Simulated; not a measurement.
Gas-phase reaction in SMILES: [NH]C1CCCC1 → N[C]1CCCC1
Geometries: B3LYP-D3(BJ)/def2-TZVP minima from the program, one conformer each, not searched for the lowest.

Wanted: isomerisation energy (electronic energy difference), in eV. Cores are frozen in the correlated levels unless marked. UHF or UKS for open shells. No spin-orbit coupling. No relativistic terms. Basis-set limits of correlation are two-point, X^-3; Hartree-Fock from the larger set. [CCSD(T)-MP2]/basis is that difference in the basis named.

RI-MP2/CBS(cc-pVTZ,cc-pVQZ)+[CCSD(T)-MP2]/cc-pVTZ gives -0.46 eV.

**Question.** Another calculation gave -0.56 eV. Which level was it?
(A) LC-wPBE/def2-TZVPD
(B) BHLYP/def2-TZVPD
(C) SVWN5/def2-TZVPD

**Answer.** A, LC-wPBE/def2-TZVPD. The others give -0.44 (BHLYP), -0.80 (SVWN5) eV.
